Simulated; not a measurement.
The astatine ion At17+, configuration [Xe] 4f14. Calculated with a radial shooting solver on a logarithmic mesh with Libxc functionals: scalar-relativistic Kohn-Sham, PBEsol, spin-polarised, spherical densities, finite nucleus; Fermi nuclear charge, rms radius 5.5391 fm.

Normalised radial functions P(r) = r R(r), r in bohr:

```
   r/bohr * 4d, o 5d (the largest magnitude, 1.76, reaches the edge; | marks zero, & curves that meet)
 0.001745                             &
  0.00229                             &
 0.002982                             &
 0.003914                             &
 0.005138                             &
  0.00669                             &
 0.008781                             &
  0.01153                             &
  0.01513                             o*
   0.0197                             |&
  0.02586                             |o *
  0.03394                             | o *
   0.0442                             |   o  *
  0.05801                             |    o     *
  0.07614                             |      o       *
  0.09995                             |       o       *
   0.1301                             |     o      *
   0.1708                             o  *
   0.2242                  *   o      |
    0.292      *           o          |
   0.3832  *                  o       |
    0.503        *                    | o
   0.6603                  *          |             o
   0.8597                         *   |                  o
    1.128                            *|              o
    1.481                             *      o
    1.929                             * o
    2.532                             &
```

4d: eigenvalue -836.78 eV, 1 radial node at r = 0.182 bohr, <r> = 0.404 bohr, 90 % of the charge inside 0.598 bohr. 5d (empty): eigenvalue -344.84 eV, 2 radial nodes at r = 0.173, 0.480 bohr, <r> = 0.921 bohr, 90 % of the charge inside 1.31 bohr.

The run behind this needed 0.34 s of wall time on one thread (processor not recorded).
